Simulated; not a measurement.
C$_{2}$H$_{6}$ClGaGeO$_{2}$ (`[Cl][GeH]1[CH2][GaH][O]C[O]1`). Total charge 0; spin multiplicity 1.

Cartesian coordinates in Å:
```
Cl -1.726 1.872 -0.882
Ge -0.597 0.080 -1.334
C -1.133 -1.252 -0.047
Ga -0.111 -0.806 1.580
O 1.186 0.402 1.331
C 1.521 1.067 0.159
O 1.117 0.427 -1.026
H -0.700 -0.193 -2.836
H -2.211 -1.250 0.121
H -0.842 -2.246 -0.398
H -0.212 -1.316 3.042
H 2.613 1.135 0.101
H 1.097 2.080 0.190
```

Problem. List the harmonic frequencies (cm⁻¹, unscaled) at PBE0-D4/def2-TZVP. (Estimate.)

Solution. The calculation gave: 35, 97, 148, 163, 192, 229, 276, 408, 433, 536, 567, 595, 609, 631, 647, 673, 700, 730, 930, 984, 1074, 1139, 1165, 1293, 1378, 1435, 1524, 2031, 2187, 3001, 3059, 3076, 3148.

Problem. Is this a minimum?

Solution. Yes, all 33 modes are real.

Problem. Give the ideal-gas thermochemistry at 298.15 K and 1 bar (rigid rotor, harmonic oscillator; point group C1, symmetry number 1).

Solution. Zero-point energy 209.9 kJ/mol; H(298) − E = 236.9 kJ/mol; entropy 411.5 J/(mol·K), of which translation 177.2, rotation 126.4, vibration 107.9; G(298) − E = 114.2 kJ/mol. Modes under 100 cm⁻¹ are hindered rotations or soft bends, so the harmonic entropy is rough.

Problem. And at 400, 500, 600, 800 and 1000 K?

Solution. 
```json
{"T (K)": "400", "H − E (kJ/mol)": "253.2", "S (J/mol/K)": "458.2", "G − E (kJ/mol)": "69.9"}
{"T (K)": "500", "H − E (kJ/mol)": "271.6", "S (J/mol/K)": "499.2", "G − E (kJ/mol)": "21.9"}
{"T (K)": "600", "H − E (kJ/mol)": "291.8", "S (J/mol/K)": "536.1", "G − E (kJ/mol)": "-29.9"}
{"T (K)": "800", "H − E (kJ/mol)": "336.5", "S (J/mol/K)": "600.2", "G − E (kJ/mol)": "-143.7"}
{"T (K)": "1000", "H − E (kJ/mol)": "385.2", "S (J/mol/K)": "654.5", "G − E (kJ/mol)": "-269.3"}
```

Problem. Rotational constants (cm⁻¹)?

Solution. 0.05613, 0.02599, 0.02411.

Wall times of runs on this molecule (13 atoms): PBE0-D4/def2-TZVP relaxation, 2 min; PBE0-D4/def2-TZVP vibrational analysis, 3 min. They ran on one NVIDIA H100 GPU, with 2 threads of AMD EPYC 7R13. The hosts and some GPUs were shared with other jobs. The program was a development build.
